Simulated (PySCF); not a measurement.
Compound: C₃H₆FNSi.
SMILES: `[H]/N=C\C(=C)[SiH2]F`

Jobs on this species (12 atoms, 54 electrons) with PySCF (density fitting). Hardware of each: Arm Neoverse V1, one thread, no GPU, shared host. The host was shared with other jobs, so the times are rough. Peak memory is the resident size of the whole Python process, interpreter and libraries included.

```json
{"level and settings": "PBE0-D3(BJ)/def2-SVP, grid level 1", "work": "geometry optimisation from a GFN2-xTB start shaken at random", "basis functions": "118", "SCF cycles": "?", "wall time": "?", "peak memory": "?"}
{"level and settings": "PBE0/cc-pVTZ", "work": "shieldings, charges and field gradients", "basis functions": "268", "SCF cycles": "14", "wall time": "40 s", "peak memory": "0.99 GiB"}
{"level and settings": "PBE0/aug-cc-pVDZ", "work": "10 singlets by full TDDFT, 4 Tamm–Dancoff triplets, polarisability", "basis functions": "196", "SCF cycles": "14", "wall time": "32 s", "peak memory": "0.84 GiB"}
{"level and settings": "PBE0/pcSseg-2", "work": "shieldings, charges and field gradients", "basis functions": "307", "SCF cycles": "14", "wall time": "50 s", "peak memory": "1.1 GiB"}
{"level and settings": "PBE0/def2-SVP", "work": "10 singlets by full TDDFT, 4 Tamm–Dancoff triplets, polarisability", "basis functions": "118", "SCF cycles": "14", "wall time": "14 s", "peak memory": "0.62 GiB"}
{"level and settings": "B3LYP/def2-SVPD", "work": "10 singlets by full TDDFT, 4 Tamm–Dancoff triplets, polarisability, ΔSCF ions", "basis functions": "175", "SCF cycles": "14", "wall time": "2.4 min", "peak memory": "0.80 GiB"}
{"level and settings": "PBE0/def2-SVP", "work": "shieldings, charges and field gradients", "basis functions": "118", "SCF cycles": "14", "wall time": "11 s", "peak memory": "0.62 GiB"}
{"level and settings": "PBE0/6-31G*", "work": "shieldings, charges and field gradients", "basis functions": "100", "SCF cycles": "14", "wall time": "9.9 s", "peak memory": "0.57 GiB"}
{"level and settings": "PBE0/cc-pVDZ", "work": "shieldings, charges and field gradients", "basis functions": "118", "SCF cycles": "14", "wall time": "12 s", "peak memory": "0.67 GiB"}
```

Fill in the missing figures.

- PBE0-D3(BJ)/def2-SVP, grid level 1; geometry optimisation from a GFN2-xTB start shaken at random: 80 s, 0.50 GiB, 100 SCF cycles

What do all jobs in the table cost together?

About 6.5 min; the longest takes about 37 % of that, and about 15 times as long as the shortest.
